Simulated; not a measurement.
A set of 12 reactions (group exchange), with CCSD(T)/CBS values in kJ/mol:

| reaction | ΔE |
| --- | --- |
| `NC(F)CO` + `C#N` → `N#CC(F)CO` + NH₃ | 3.1 |
| `C[SiH](N)[GeH2][NH2]` + `Cl[SiH]1C[SiH2]1` → `C[Si]1(Cl)C[SiH2]1` + `N[SiH2][GeH2][NH2]` | 25.3 |
| `[SiH3][GeH2][SiH2][GeH2][SiH3]` + `[GeH3][SiH2][GeH3]` → `[SiH3][GeH2][SiH2][GeH2][SiH2][GeH3]` + `[SiH3][GeH3]` | -3.7 |
| `NP(O)S` + SiH₄ → `OP([SiH3])S` + NH₃ | 5.1 |
| `[NH2][SbH][SH]` + SiH₄ → `[NH2][SbH][SiH3]` + H₂S | 31.8 |
| `CC#CCC` + `[AlH2][CH2][GeH3]` → `C[CH]([AlH2])[GeH3]` + `C#CCC` | 37.2 |
| `C[B]([AlH2])[GeH3]` + CH₄ → `C[B](C)[GeH3]` + `[AlH3]` | -25.0 |
| `C=C[SiH2]BN` + CH₄ → `C[SiH2]BN` + `C=C` | 8.5 |
| `C[B]([SiH3])[SnH3]` + `FC(F)F` → `F[C](F)(F)[SnH3]` + `CB[SiH3]` | 49.8 |
| `N=CB(F)S` + `CC` → `CCB(F)S` + `C=N` | 2.0 |
| `NC[SiH2][GeH3]` + `F[CH2][AlH2]` → `F[CH2][AlH][GeH3]` + `NC[SiH3]` | -14.6 |
| `O=COB(O)S` + `c1ccoc1` → `O=Cc1ccco1` + `OB(O)S` | 9.9 |

Computed with an electronic-structure code on PBE0-D4/def2-TZVP structures; ΔE is electronic, products minus reactants. CCSD(T)/CBS is the MP2 limit (def2-TZVPP, def2-QZVPP) plus CCSD(T) − MP2 in def2-TZVPP, frozen cores. This one scheme is used for every species. DFT in def2-TZVPP. B3LYP here is the variant with VWN-RPA as its local correlation; programs differ in this. Elements past krypton have def2 core potentials. For Ge, Sb, Sn outer-core shells are correlated without core-valence functions, which leaves a few kJ/mol of doubt a bond. Scalar relativity is left out up to krypton. Each species was taken in one conformer, which may not be the lowest. Close contacts that the SMILES don't draw, and that count in the energies: H···Si 1.62 Å in `C[Si]1(Cl)C[SiH2]1`.

Task: Give the mean, mean absolute and largest difference (level minus CCSD(T)/CBS, kJ/mol) for: PBE0-D4, B3LYP-D4, ωB97X-V, ωB97M-V, B2PLYP, r2SCAN, PBE0, B3LYP, HF/def2-TZVPP, MP2/def2-TZVPP, CCSD/def2-TZVPP, HF/CBS(def2), MP2/CBS(def2), CCSD/CBS(def2). (Estimate.)

Result: Computed: 
```csv
level,mean,mean absolute,largest
PBE0-D4,-0.4,2.9,8.6
B3LYP-D4,-0.1,2.5,-8.8
ωB97X-V,0.9,3.8,-11.4
ωB97M-V,-1.0,3.8,-10.8
B2PLYP,0.8,3.2,8.4
r2SCAN,0.6,3.3,9.3
PBE0,0.2,3.7,11.9
B3LYP,0.7,4.7,-14.2
HF/def2-TZVPP,3.7,7.7,19.2
MP2/def2-TZVPP,0.3,2.5,-6.1
CCSD/def2-TZVPP,0.1,2.0,4.5
HF/CBS(def2),3.8,8.1,20.3
MP2/CBS(def2),0.4,2.9,-5.8
CCSD/CBS(def2),0.2,1.1,2.8
```

The largest T1 diagnostic in the set is 0.015, for `O=COB(O)S` (customary mark 0.02).

CCSD(T)/CBS is a level of theory with its own doubt, and the functionals carry their triple-zeta basis error, so these figures describe this set and don't rank the functionals.

Wall-clock times of runs on species here (3 to 20 atoms): PBE0-D4/def2-TZVPP single point (45 runs), 0.25 to 6 s each on 2 to 6 threads, plus one NVIDIA H100 GPU for 3 of the runs; wB97X-V/def2-TZVPP single point (45 runs), 0.45 to 17 s each on 2 to 6 threads, plus one NVIDIA H100 GPU for 3 of the runs; PBE0-D4/def2-TZVP relaxation (45 runs), 0.6 to 91 s each on 2 to 6 threads, plus one NVIDIA H100 GPU for 3 of the runs; PBE0-D4/def2-TZVP vibrational analysis (33 runs), 1.7 s to 4.6 min each on 2 to 4 threads. They ran on various AMD EPYC, Arm Neoverse and Intel Xeon processors (where recorded). Some hosts and some GPUs were shared, so the times are rough. The program was a development build.
